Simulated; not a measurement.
Ionisation ladder of europium, from Eu XLV to Eu LXIII. Each ion is in the ground configuration listed by NIST, and IE = E(next ion) - E(this ion), with E = 0 for the bare nucleus. All-electron calculation, non-relativistic Kohn-Sham, LDA (Slater exchange, Perdew-Wang correlation), spin-unpolarised, spherical densities, point nucleus; relativity is left out, which matters for an element this heavy. Program: a radial shooting solver on a logarithmic mesh with Libxc functionals.

species    configuration  E (hartree)  IE, Delta-SCF (eV)  -e(HOMO) (eV)  HOMO  IE, NIST (eV)    kind  error (eV)
Eu XLV          [Ar] 3d1   -8746.9078              3483.7         3426.5    3d           3510  theory       -26.3
Eu XLVI             [Ar]   -8618.8859              3789.6         3739.7    3p           3823  theory       -33.4
Eu XLVII    [Ne] 3s2 3p5   -8479.6221              3889.6         3839.5    3p           3921  theory       -31.4
Eu XLVIII   [Ne] 3s2 3p4   -8336.6803              3990.3         3939.9    3p           4031  theory       -40.7
Eu XLIX     [Ne] 3s2 3p3   -8190.0413              4091.3         4040.7    3p           4131  theory       -39.7
Eu L        [Ne] 3s2 3p2   -8039.6896              4192.6         4141.9    3p           4400  theory      -207.4
Eu LI       [Ne] 3s2 3p1   -7885.6157              4293.8         4243.2    3p           4513  theory      -219.2
Eu LII          [Ne] 3s2   -7727.8209              4498.3         4451.5    3s           4729  theory      -230.7
Eu LIII         [Ne] 3s1   -7562.5105              4588.6         4544.7    3s           4838  theory      -249.4
Eu LIV              [Ne]   -7393.8829             10813.0        10676.3    2p          10880  theory       -67.0
Eu LV       [He] 2s2 2p5   -6996.5109             11087.7        10950.1    2p          11153  theory       -65.3
Eu LVI      [He] 2s2 2p4   -6589.0446             11364.0        11225.6    2p          11457  theory       -93.0
Eu LVII     [He] 2s2 2p3   -6171.4236             11641.6        11502.7    2p          11739  theory       -97.4
Eu LVIII    [He] 2s2 2p2   -5743.6031             11919.7        11780.6    2p          12718  theory      -798.3
Eu LIX      [He] 2s2 2p1   -5305.5625             12197.1        12058.7    2p          13050  theory      -852.9
Eu LX           [He] 2s2   -4857.3275             12584.9        12471.7    2s          13462  theory      -877.1
Eu LXI          [He] 2s1   -4394.8396             12799.1        12696.5    2s        13738.6  theory      -939.5
Eu LXII             [He]   -3924.4828               52956          52483    1s        55865.9  theory     -2909.5
Eu LXIII             1s1   -1978.3701               53834          53421    1s        57120.6  theory     -3286.4

Reference values: NIST Atomic Spectra Database (exp. = measured, semi-emp. = semi-empirical, theory = theoretical value adopted there). The ionisation energy per charge of the ion left behind rises most, in proportion, at Eu LXII ([He]), from 209.82 to 854.14 eV. Relativity is left out here, which matters for elements this heavy. Spin polarisation and multiplet splitting are left out, so open shells lie too high by an amount that depends on their filling.

Beside tabulated values, note that spin-unpolarised runs miss the spin-polarisation part of the exchange energy of open shells.

Run times: 19 timed runs behind this took 0.03 to 0.08 s of wall time each (median 0.05 s), on one thread (processor not recorded).
